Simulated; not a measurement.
Pa LXXXIV, configuration [He] 2s2 2p4 (the NIST ground configuration). All-electron calculation, scalar-relativistic Kohn-Sham, SCAN, spin-polarised, spherical densities, finite nucleus; open shells are filled with parallel spins first (spin-orbit coupling, left out, can overturn this in heavy ions); meta-GGA in the generalised Kohn-Sham scheme; Fermi nuclear charge, rms radius 5.6995 fm. Program: a radial shooting solver on a logarithmic mesh with Libxc functionals.

Radial electron density D(r) = 4 pi r^2 rho(r):

r (bohr),D(r) (e/bohr),spin D(r)
0.001063,21.84,0.00181
0.001277,27.67,0.00429
0.001535,34.76,0.00908
0.001845,43.25,0.0180
0.002236,53.64,0.0355
0.002688,64.97,0.0663
0.00323,77.37,0.121
0.003914,90.83,0.225
0.004705,103.3,0.400
0.005656,114.1,0.701
0.006853,122.0,1.24
0.008237,124.9,2.09
0.009901,122.4,3.45
0.0119,114.6,5.55
0.01442,102.8,8.80
0.01733,91.77,13.1
0.02083,85.21,18.6
0.02525,86.53,25.1
0.03035,95.14,31.0
0.03648,105.7,35.0
0.0442,109.9,35.5
0.05312,100.4,31.5
0.06386,77.76,23.9
0.07676,49.19,15.0
0.093,23.58,7.23
0.1118,8.702,2.72
0.1344,2.283,0.734
0.1628,0.3663,0.123
0.1957,0.03861,0.0135

D(r) has 2 maxima, at r = 0.00830, 0.0428 bohr, and minima at 0.0224 bohr, inside which lie 2.11 electrons.

The calculation behind this took 0.21 s (wall time) on one thread (processor not recorded).
